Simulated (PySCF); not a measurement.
Match each property card to its molecule.

Structures:
1. `[BH3-]N[SiH3]`
2. `Cl[C@H]1[C@H]2C[C@@H]12`
3. `CC#[N]->[Cu][N]=C=S`
4. `CC[C@@H]1CCC12CCC2`
5. `C1CCCCB1`
6. `FC1=COC(F)=CC1`

Card P (geometry PBE0-D3(BJ)/def2-SVP):
- Rotational constants A, B, C: 4.504, 4.161, 2.399 GHz
- Static isotropic polarisability (B3LYP/def2-SVPD): 72.0 au
- Point group: Cs
- Dipole moment (B3LYP/def2-SVPD): 0.50 D
- Largest of the computed one-bond spin–spin couplings (means over like bonds) (B3LYP/pcJ-1, spin–dipole term left out for some pairs): 13C–1H +131.2 (×4), 11B–1H +130.7, 13C–1H +130.2 (×2), 13C–1H +118.7 (×4), 13C–11B +47.6 (×2), 13C–13C +35.7 (×2), 13C–13C +35.1 (×2) Hz

Card Q (geometry PBE0-D3(BJ)/def2-SVP):
* Rotational constants A, B, C: 10.437, 2.918, 2.716 GHz
* Point group: Cs
* Dipole moment (PBE0-D3(BJ)/def2-SVP): 2.74 D

Card R (geometry PBE0-D3(BJ)/def2-SVP):
- Rotational constants A, B, C: 26.656, 5.238, 4.802 GHz
- Core binding energies (ΔSCF SCAN, pcX-2 on the ionised atom, pcseg-1 elsewhere, spin-free X2C, 2p3/2 from a spin–orbit splitting computed afterwards within the 2p shell): Si2p3/2 102.1, B1s 188.5, N1s 398.5, Si1s 1842.0 eV
- Isotropic shieldings of nuclei other than C and H, by class (GIAO PBE0/pcSseg-1): 126 (1 B), 265 (1 N), 427 (1 Si) ppm
- HOMO energy (PBE0/pcSseg-1): -1.01 eV

Card S (geometry PBE0-D3(BJ)/def2-SVP):
- Rotational constants A, B, C: 5.285, 1.462, 1.153 GHz
- Static isotropic polarisability (B3LYP/def2-SVPD): 60.5 au
- Strongest line among the 6 lowest singlet transitions (TDDFT B3LYP/def2-SVPD): S1 at 5.10 eV (243 nm, f = 0.018)
- Dipole moment (B3LYP/def2-SVPD): 1.11 D
- HOMO energy (B3LYP/def2-SVPD): -6.38 eV
- Lowest singlet excitation (TDDFT B3LYP/def2-SVPD): 5.10 eV (243 nm, f = 0.018)
- Point group: Cs

Card T (geometry PBE0-D3(BJ)/def2-SVP):
* Rotational constants A, B, C: 154.265, 0.403, 0.403 GHz
* Static isotropic polarisability (B3LYP/def2-SVPD): 111.9 au
* Dipole moment (B3LYP/def2-SVPD): 14.53 D
* 13C chemical shifts (computed TMS as zero) by class (GIAO B3LYP/pcSseg-1 (pcSseg-2 on Cu)): 148.8 (1 C), 115.8 (1 C), 0.9 (1 C) ppm
* Lowest triplet excitation (Tamm–Dancoff) (TDA B3LYP/def2-SVPD): 3.19 eV
* HOMO energy (B3LYP/def2-SVPD): -5.49 eV
* Strongest line among the 15 lowest singlet transitions (TDDFT B3LYP/def2-SVPD): S4 at 3.57 eV (347 nm, f = 0.263)

Card U (geometry PBE0-D3(BJ)/def2-SVP):
* Rotational constants A, B, C: 2.822, 1.117, 0.953 GHz
* Static isotropic polarisability (B3LYP/def2-SVPD): 103.8 au
* 13C chemical shifts (computed TMS as zero) by class (GIAO PBE0/pcSseg-1): 45.3 (1 C), 45.0 (1 C), 34.6 (1 C), 33.9 (1 C), 29.7 (1 C), 26.7 (1 C), 24.7 (1 C), 17.8 (1 C), 12.8 (1 C) ppm
* Vertical ionisation energy (ΔSCF B3LYP/def2-SVPD): 9.40 eV
* Lowest singlet excitation (TDDFT B3LYP/def2-SVPD): 7.20 eV (172 nm, f = 0.012)
* Strongest line among the 10 lowest singlet transitions (TDDFT B3LYP/def2-SVPD): S4 at 7.64 eV (162 nm, f = 0.027)
* HOMO energy (B3LYP/def2-SVPD): -7.51 eV

Each SMILES stands for a single optimised conformer of the isolated species, non-relativistic unless stated. Electronic properties by PySCF. NMR classes are plain means over equivalent atoms (diastereotopic ones count apart unless rotation or inversion swaps them), as if these changed places fast.

Task: Which card belongs to which structure?

Result: P = 5, Q = 2, R = 1, S = 6, T = 3, U = 4. What ties each card to its structure:
- 1 (card R), [BH7NSi]-, monoisotopic mass 60.0 u, 3 heavy atoms: core lines of B, N and Si; a HOMO at -1.01 eV for the only species of charge -1; an asymmetric top with C = 4.802 GHz, the highest such constant on the cards.
- 2 (card Q), C4H5Cl, monoisotopic mass 88.0 u, 5 heavy atoms: an asymmetric top with C = 2.716 GHz; dipole 2.74 D.
- 3 (card T), C3H3CuN2S, monoisotopic mass 161.9 u, 7 heavy atoms: 3 C in 3 classes; the least shielded carbon (148.8 ppm) is a carbon bonded to N and S; a nearly prolate symmetric top with C = 0.403 GHz, the lowest such constant on the cards; polarisability 111.9 au for 80 electrons, the largest shown; dipole 14.53 D.
- 4 (card U), C9H16, monoisotopic mass 124.1 u, 9 heavy atoms: 9 C in 9 classes; an asymmetric top with C = 0.953 GHz; polarisability 103.8 au for 70 electrons.
- 5 (card P), C5H11B, monoisotopic mass 82.1 u, 6 heavy atoms: an asymmetric top with C = 2.399 GHz; polarisability 72.0 au for 46 electrons; dipole 0.50 D.
- 6 (card S), C5H4F2O, monoisotopic mass 118.0 u, 8 heavy atoms: an asymmetric top with C = 1.153 GHz; polarisability 60.5 au for 60 electrons, the smallest shown; dipole 1.11 D.

Cost: 15 timed runs behind this (inputs of 10 to 25 atoms) took 4.2 s to 7.5 min of wall time each (median 38 s), on one thread of Intel Xeon 6975P-C (where recorded). Of these: B3LYP/pcSseg-1 Cu:pcSseg-2 NMR shielding (10 atoms), 20 s; PBE0/pcSseg-1 NMR shielding (2 runs, 10 to 25 atoms), 4.2 to 38 s each; B3LYP/pcJ-1 indirect spin-spin coupling (17 atoms), 48 s; PBE0-D3(BJ)/def2-SVP geometry optimisation (6 runs, 10 to 25 atoms), 11 s to 3.1 min each; TDDFT B3LYP/def2-SVPD (4 runs, 10 to 25 atoms), 32 s to 7.5 min each. Each time covers all that its run computed. Some hosts were shared with other jobs.
